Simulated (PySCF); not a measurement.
An unknown is described by computed data only.

Formula: C4H12SSi.

| Item | Value |
| --- | --- |
| Dipole | 1.83 D [CAM-B3LYP/def2-SVPD] |
| Polarisability | 97.0 au [CAM-B3LYP/def2-SVPD] |
| UV, strongest line | among the 10 lowest singlet transitions: S7 at 7.65 eV (162 nm, f = 0.146) [TDDFT CAM-B3LYP/def2-SVPD] |
| Triplet | lowest triplet excitation (Tamm–Dancoff): 5.28 eV [TDA CAM-B3LYP/def2-SVPD] |
| Rotational structure | rotational constants A, B, C: 2.687, 1.580, 1.468 GHz [PBE0-D3(BJ)/def2-SVP] |
| 13C NMR | chemical shifts (computed TMS as zero) by class: 12.7 (1 C), -0.4 (3 C) ppm [GIAO B3LYP/pcSseg-1] |
| NMR, other nuclei | isotropic shieldings of nuclei other than C and H, by class: 315 (1 Si), 648 (1 S) ppm [GIAO B3LYP/pcSseg-1] |

Electronic properties: PySCF, gas phase, density fitting. Levels stand in brackets. Isolated species at its PBE0-D3(BJ)/def2-SVP geometry, gas phase. NMR values are class means; diastereotopic atoms form classes of their own.

Question: Give a SMILES that accounts for the data.

Answer: 4 carbons fall into 2 classes; from least to most shielded: carbon bonded to S and 3 H (12.7 ppm), carbon bonded to Si and 3 H (-0.4 ppm, 3 C). The other shieldings belong to: 315 ppm, silicon bonded to 3 C and S; 648 ppm, sulfur bonded to C and Si. The optimised geometry has point group Cs and is an asymmetric top. Structure: `CS[Si](C)(C)C` (Si(SMe)Me3). Computed isomers that give other values at the same levels: `CC(C)CS[SiH3]` (rotational constant A: 4.063 GHz; this holds for the one conformer computed); `CCC[SiH2]SC` (rotational constant A: 8.409 GHz; this holds for the one conformer computed). The assignments are read from this structure; whether some other isomer fits the data as well wasn't checked.

Wall times with 18 atoms in the input: B3LYP/pcSseg-1 NMR shielding, 53 s; PBE0-D3(BJ)/def2-SVP geometry optimisation (3 runs), 55 s to 4.8 min each; TDDFT CAM-B3LYP/def2-SVPD, 2.6 min. They ran on one thread of AMD EPYC (where recorded). Each time covers all that its run computed. Some hosts were shared with other jobs, which can slow a run.
